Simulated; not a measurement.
Reactions of GeH8Si2, SMILES `[SiH3][SiH2][GeH3]`.

Gas-phase electronic energies from the program, PBE0-D4/def2-TZVP geometries. CCSD(T)/CBS adds triple-zeta CCSD(T) − MP2 to the extrapolated MP2 energy (def2 sets, frozen cores). Functionals use def2-TZVPP. Elements past krypton have def2 core potentials. For Ge, Te outer-core shells are correlated without core-valence functions, which leaves a few kJ/mol of doubt a bond. Scalar relativity is left out up to krypton. One conformer a species, not always the lowest.

| reaction | CCSD(T)/CBS(def2) (kJ/mol) |
| --- | --- |
| `[SiH3][SiH2][GeH3]` + `CC[SiH2]O` → `CC[SiH2]O[SiH3]` + `[SiH3][GeH3]` | -98 |
| `[SiH3][SiH2][GeH3]` + H₂Te → `[SiH3][SiH2][TeH]` + GeH₄ | -42 |
| `[SiH3][SiH2][GeH3]` + `C#CCC` → `C#CC[SiH3]` + `C[SiH2][GeH3]` | -28 |
| `[SiH3][SiH2][GeH3]` + `F[SiH2]C(F)S` → `F[SiH2]C(F)[SiH3]` + `S[SiH2][GeH3]` | -71 |
| `[SiH3][SiH2][GeH3]` + `C=C([SiH3])OC` → `CO[SiH2][GeH3]` + `C=C([SiH3])[SiH3]` | ? |
| `[SiH3][SiH2][GeH3]` + `BO[SiH2][GeH2][F]` → `[F][GeH2][SiH2][SiH3]` + `BO[SiH2][GeH3]` | -5 |
| `[SiH3][SiH2][GeH3]` + `C[SiH2][SiH](O)O` → `C[SiH2][GeH3]` + `O[SiH](O)[SiH2][SiH3]` | ? |
| `[SiH3][SiH2][GeH3]` + `C[C](=S)[GeH3]` → `[SiH3][C](=S)[GeH3]` + `C[SiH2][GeH3]` | ? |
| `[SiH3][SiH2][GeH3]` + `BOC` → `BO[CH2][GeH3]` + `[SiH3][SiH3]` | 50 |
| `[SiH3][SiH2][GeH3]` + `F[SiH]1CB1[SiH3]` → `[SiH3]B1C[SiH]1[SiH3]` + `F[SiH2][GeH3]` | 9 |

Problem. Fill in the missing values. (Estimate.)

Solution. The program gave: `[SiH3][SiH2][GeH3]` + `C=C([SiH3])OC` → `CO[SiH2][GeH3]` + `C=C([SiH3])[SiH3]`: -123.7 kJ/mol; `[SiH3][SiH2][GeH3]` + `C[SiH2][SiH](O)O` → `C[SiH2][GeH3]` + `O[SiH](O)[SiH2][SiH3]`: -6.2 kJ/mol; `[SiH3][SiH2][GeH3]` + `C[C](=S)[GeH3]` → `[SiH3][C](=S)[GeH3]` + `C[SiH2][GeH3]`: -7.6 kJ/mol.

Largest T1 diagnostic: 0.015, for `[SiH3]B1C[SiH]1[SiH3]`.

Wall times of runs on species here (3 to 15 atoms): PBE0-D4/def2-TZVPP single point (29 runs), 0.25 to 8.5 s each on 2 to 4 threads, plus one NVIDIA H100 GPU for 2 of the runs; CCSD(T)/def2-TZVPP single point (29 runs), 0.75 s to 13 min each on 2 to 4 threads, plus one NVIDIA H100 GPU for 2 of the runs. They ran on various AMD EPYC, Arm Neoverse and Intel Xeon processors (where recorded). Some hosts and some GPUs were shared, and the program was a development build.
